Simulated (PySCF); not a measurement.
## Exact simulation of a proton spin system

Molecule: `InChI=1S/C6H7N/c1-6-3-2-4-7-5-6/h2-5H,1H3`.

Bonds (- single, = double, # triple, : aromatic): C1-C2 1.499 Å, C2:C3 1.398 Å, C3:C4 1.392 Å, C4:C5 1.394 Å, C5:N6 1.330 Å, N6:C7 1.328 Å, C7:C2 1.402 Å. C1 carries H8, H9, H10; C3 carries H11; C4 carries H12; C5 carries H13; C7 carries H14.

A single conformation, equivalent nuclei averaged, non-relativistic, in vacuum. J couplings at B3LYP/pcJ-1 (spin–dipole term only in couplings to heteroatoms); coordinates at the PBE0-D3(BJ)/def2-SVP level; shielding tensors at HF/pcSseg-2 (GIAO); PySCF.

Shifts are taken against calculated references (same method and geometry level): $^{1}$H (31.68 ppm) against TMS.

Shifts (ppm): H8/H9/H10 2.41, H11 7.85, H12 7.25, H13 8.69, H14 8.81.
Couplings (Hz): H8–H9, H8–H10, H9–H10: -16.1; H8–H11, H9–H11, H10–H11: -0.9; H8–H12, H9–H12, H10–H12: 0.4; H8–H13, H9–H13, H10–H13: -0.9; H8–H14, H9–H14, H10–H14: -0.9; H11–H12: 8.5; H11–H13: 1.5; H11–H14: 2.3; H12–H13: 5.3; H12–H14: 0.9; H13–H14: -0.9.

The 7-spin Hamiltonian (Zeeman plus full scalar coupling among like nuclei) was diagonalised exactly; lines are Lorentzian, 0.4 Hz wide, and the maxima above 3 % are listed with the tallest set to 100.

**Question.** Give the $^{1}$H peak list of this spin system at 60 MHz.

**Answer.** 
δ in ppm (height): 8.852 (10), 8.838 (20), 8.822 (23), 8.815 (16), 8.808 (17), 8.799 (24), 8.784 (24), 8.769 (15), 8.762 (12), 8.748 (14), 8.736 (14), 8.722 (14), 8.707 (8), 8.691 (5), 8.676 (10), 8.661 (15), 8.649 (14), 8.635 (15), 8.620 (9), 7.968 (5), 7.953 (7), 7.942 (8), 7.928 (9), 7.915 (7), 7.903 (6), 7.889 (5), 7.841 (3), 7.827 (9), 7.812 (11), 7.800 (12), 7.787 (14), 7.773 (12), 7.762 (10), 7.748 (8), 7.365 (11), 7.359 (13), 7.350 (13), 7.344 (11), 7.278 (10), 7.272 (11), 7.263 (11), 7.257 (10), 7.223 (7), 7.218 (8), 7.208 (8), 7.203 (7), 7.137 (6), 7.130 (7), 7.122 (7), 7.115 (6), 2.435 (36), 2.428 (44), 2.420 (95), 2.414 (100), 2.406 (99), 2.400 (94), 2.391 (44), 2.385 (35)

**Question.** And at 400 MHz?

**Answer.** 
δ in ppm (height): 8.816 (11), 8.814 (22), 8.812 (23), 8.811 (16), 8.809 (16), 8.808 (23), 8.806 (22), 8.804 (12), 8.802 (3), 8.701 (9), 8.699 (14), 8.697 (12), 8.696 (12), 8.695 (14), 8.693 (9), 8.690 (4), 8.688 (9), 8.685 (14), 8.684 (13), 8.683 (13), 8.682 (14), 8.679 (9), 7.867 (6), 7.865 (8), 7.863 (9), 7.861 (12), 7.859 (9), 7.857 (8), 7.855 (6), 7.846 (7), 7.843 (8), 7.842 (10), 7.840 (13), 7.837 (10), 7.836 (8), 7.834 (7), 7.269 (9), 7.268 (11), 7.267 (11), 7.266 (9), 7.255 (9), 7.254 (11), 7.253 (11), 7.252 (9), 7.247 (8), 7.246 (10), 7.245 (10), 7.244 (8), 7.234 (8), 7.233 (10), 7.232 (10), 7.231 (8), 2.414 (35), 2.413 (44), 2.412 (94), 2.411 (100), 2.409 (100), 2.408 (95), 2.407 (44), 2.406 (35)

**Question.** Among coupled protons with different shifts, which pair is furthest from first order, and how does the field change that?

**Answer.** H11 and H12: Δν/J is about 4.2 at 60 MHz (intermediate, with clear roofing) and 28.2 at 400 MHz (close to first order). J in Hz doesn't depend on the field, while Δν in Hz grows in proportion to it.

Unscaled 3J(H,H) at this level run about 10 % above measured values.

Wall-clock times with 14 atoms in the input: HF/pcSseg-2 NMR shielding, 38 s; B3LYP/pcJ-1 indirect spin-spin coupling, 52 s. They ran on one thread of Arm Neoverse V1. This isn't a like-for-like benchmark. The hosts were shared, so the times are rough.
